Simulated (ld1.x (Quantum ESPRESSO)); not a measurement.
LDA (PZ) TM dataset for Th, scalar-relativistic all-electron reference.

Input for ld1.x (Quantum ESPRESSO) 7.5:

```
&input
   title='Th', zed=90., rel=1, dft='PZ', iswitch=3,
   config='[Rn] 5f0 6d2.5 7s1.5 7p0',
   nld=4, rlderiv=2.60, eminld=-9.0, emaxld=5.0, deld=0.04
 /
 &inputp
   pseudotype=2, tm=.true., lloc=-1, rcloc=0.40,
   nlcc=.true., rcore=0.20,
   file_pseudopw='Th.UPF', file_wfcaegen='ae.wfc', file_wfcncgen='nc.wfc', file_beta='beta', file_chi='chi'
 /
4
6S  1  0   2.00   0.00  1.65  1.65  0.0
6P  2  1   6.00   0.00  2.40  2.40  0.0
5D  3  2  10.00   0.00  0.35  0.35  0.0
5F  4  3   0.00   0.00  1.85  1.85  0.0
 &test
   configts(1)='5d10 5f0 6s2 6p6 6d2.5 7s1.5 7p0'
 /
```

Command:

```bash
ld1.x < Th.in > Th.out
```

Resulting log (shortened: banner, matrices, multipoles, cross overlaps and the repeated all-electron block are left out):

```
[... start of the log left out ...]

      Wfc   6P  rcut= 2.399  Using Troullier-Martins method

      Wfc   5D  rcut= 0.350  Using Troullier-Martins method

      Wfc   5F  rcut= 1.869  Using Troullier-Martins method

       Warning: n=3, l=2 expected 0 nodes, found 1
       Setting wfc to zero for this iteration
       (This warning will only be printed once per wavefunction)

       Warning: n=4, l=2 expected 1 nodes, found 2
       Setting wfc to zero for this iteration
       (This warning will only be printed once per wavefunction)

       Warning: n=2, l=0 expected 1 nodes, found 4
       Setting wfc to zero for this iteration
       (This warning will only be printed once per wavefunction)

     ------------------- End of pseudopotential generation -------------------

     Computing logarithmic derivative in   2.60247

       Warning: n=1, l=0 expected 0 nodes, found 3
       Setting wfc to zero for this iteration
       (This warning will only be printed once per wavefunction)

     [... 2 repeated lines left out ...]
       (This warning will only be printed once per wavefunction)

 %%%%%%%%%%%%%%%%%%%%%%%%%%%%%%%%%%%%%%%%%%%%%%%%%%%%%%%%%%%%%%%%%%%%%%%%%%%%%%
     Error in routine run_pseudo (1):
     Errors in PS-KS equation
 %%%%%%%%%%%%%%%%%%%%%%%%%%%%%%%%%%%%%%%%%%%%%%%%%%%%%%%%%%%%%%%%%%%%%%%%%%%%%%

     stopping ...
```

The run stopped because the pseudo-atom solver did not find the valence states with the expected number of nodes, which is the usual sign of a ghost state.

The run took about 1 s on one core of a shared server CPU.
